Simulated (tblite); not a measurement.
Level: GFN2-xTB in tblite, geometry and Hessian alike; calculated harmonic values, unscaled, isolated species. Against measured fundamentals such values can be off by several per cent, at times by over 20. Modes of hydrogen on silicon can be 10 to 20 % off. One conformer each. Open shells enter through the occupations alone, without spin polarisation, and single modes of such species can be off by tens of per cent. Thermal functions are those of the rigid rotor and harmonic oscillator, without mixing of conformers.

Question: Order these by their heat capacity Cp at 298.15 K, highest first (J/(mol K)).
A. `C#C[C@@H]1C=C(SC)CO[SiH2]1`
B. `C#CC[C@@H]1C[SiH2]C=C[S@@]1=O`
C. `C#CC1=C([S@@](C)=O)C[SiH2]C1`
D. `FC(F)(F)[C@@H]1C=C[CH]N1` [radical]
E. `C1CS(OCC=1N=C)(=O)=O`
F. `C(C=C)/C(=C/[SiH3])C[SiH3]`
G. `C=Cc1occ[n+]1CC`

Answer: C (202.2), F (198.3), A (196.1), B (192.0), E (159.2), G (147.5), D (136.7).

```json
{"SMILES": "C#CC1=C([S@@](C)=O)C[SiH2]C1", "atoms": "20", "mass (u)": "170.02", "symmetry number": "1", "modes under 300 cm⁻¹": "9", "ZPE (kJ/mol)": "373.3", "S translation (J/(mol K))": "172.9", "S rotation": "128.2", "S vibration": "167.6", "S spin": "0.0", "S": "468.7", "Cp": "202.2"}
{"SMILES": "C=CC/C(=C/[SiH3])C[SiH3]", "atoms": "22", "mass (u)": "142.06", "symmetry number": "1", "modes under 300 cm⁻¹": "9", "ZPE (kJ/mol)": "438.0", "S translation (J/(mol K))": "170.7", "S rotation": "127.3", "S vibration": "169.1", "S spin": "0.0", "S": "467.1", "Cp": "198.3"}
{"SMILES": "C#C[C@@H]1C=C(SC)CO[SiH2]1", "atoms": "20", "mass (u)": "170.02", "symmetry number": "1", "modes under 300 cm⁻¹": "9", "ZPE (kJ/mol)": "378.2", "S translation (J/(mol K))": "172.9", "S rotation": "129.2", "S vibration": "161.6", "S spin": "0.0", "S": "463.7", "Cp": "196.1"}
{"SMILES": "C#CC[C@@H]1C[SiH2]C=C[S@@]1=O", "atoms": "20", "mass (u)": "170.02", "symmetry number": "1", "modes under 300 cm⁻¹": "7", "ZPE (kJ/mol)": "379.3", "S translation (J/(mol K))": "172.9", "S rotation": "127.1", "S vibration": "137.8", "S spin": "0.0", "S": "437.8", "Cp": "192.0"}
{"SMILES": "C=NC1=CCS(=O)(=O)OC1", "atoms": "17", "mass (u)": "161.01", "symmetry number": "1", "modes under 300 cm⁻¹": "7", "ZPE (kJ/mol)": "314.7", "S translation (J/(mol K))": "172.2", "S rotation": "123.8", "S vibration": "105.9", "S spin": "0.0", "S": "402.0", "Cp": "159.2"}
{"SMILES": "C=Cc1occ[n+]1CC", "atoms": "19", "mass (u)": "124.08", "symmetry number": "1", "modes under 300 cm⁻¹": "6", "ZPE (kJ/mol)": "410.3", "S translation (J/(mol K))": "169.0", "S rotation": "120.9", "S vibration": "99.1", "S spin": "0.0", "S": "389.0", "Cp": "147.5"}
{"SMILES": "FC(F)(F)[C@@H]1C=C[CH]N1", "atoms": "14", "mass (u)": "136.04", "symmetry number": "1", "modes under 300 cm⁻¹": "4", "ZPE (kJ/mol)": "243.1", "S translation (J/(mol K))": "170.1", "S rotation": "119.4", "S vibration": "85.6", "S spin": "5.8", "S": "380.9", "Cp": "136.7"}
```

Entropies and Cp are for 298.15 K and 1 bar.

Time and hardware: 6 of the runs behind this (GFN2-xTB harmonic vibrations; inputs of 14 to 22 atoms) took 0.84 to 1.9 s of wall time each (median 1.2 s), on one thread of various Arm Neoverse and Intel Xeon processors. The hosts were shared, so the times are rough.
